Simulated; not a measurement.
The numbers below are computed, except where a source is named.
The europium ion Eu8+, configuration [Kr] 4d10 4f5 5s1 5p2 5f1 (not the ground configuration). Code: a radial shooting solver on a logarithmic mesh with Libxc functionals. Model: scalar-relativistic Kohn-Sham, LDA (Slater exchange, Perdew-Wang correlation), spin-polarised, spherical densities, point nucleus; open shells are filled with parallel spins first (spin-orbit coupling, left out, can overturn this in heavy ions).

Unscreened Slater integrals over Kohn-Sham orbitals (hartree). They are taken over the spin-up orbitals.

F0(5f,5f): 0.42561
F2(5f,5f): 0.22008
F4(5f,5f): 0.14978
F6(5f,5f): 0.11256
F0(5f,4f): 0.55794
F2(5f,4f): 0.14097
F4(5f,4f): 0.068739
F6(5f,4f): 0.044607
G0(5f,4f): 0.053924
G2(5f,4f): 0.061954
G4(5f,4f): 0.046889
G6(5f,4f): 0.036127
F0(5f,5p): 0.49795
F2(5f,5p): 0.20943
G2(5f,5p): 0.13862
G4(5f,5p): 0.097013
F0(5f,5s): 0.50825
G3(5f,5s): 0.085670
F0(4f,4f): 1.1946
F2(4f,4f): 0.58468
F4(4f,4f): 0.37027
F6(4f,4f): 0.26736
F0(4f,5p): 0.78902
F2(4f,5p): 0.28563
G2(4f,5p): 0.13093
G4(4f,5p): 0.10786
F0(4f,5s): 0.84791
G3(4f,5s): 0.14963
F0(5p,5p): 0.66289
F2(5p,5p): 0.36178
F0(5p,5s): 0.69196
G1(5p,5s): 0.47201
F0(5s,5s): 0.72706

Derived for the open shells (J is the average intra-shell exchange parameter used in DFT+U). 4f: F4/F2 = 0.633, F6/F2 = 0.457, J = (286 F2 + 195 F4 + 250 F6)/6435 = 0.04759 hartree. 5p: J = F2/5 = 0.07236 hartree. 5f: F4/F2 = 0.681, F6/F2 = 0.511, J = (286 F2 + 195 F4 + 250 F6)/6435 = 0.01869 hartree.

Run time: the calculation behind this took 0.33 s (wall time) on one thread (processor not recorded).
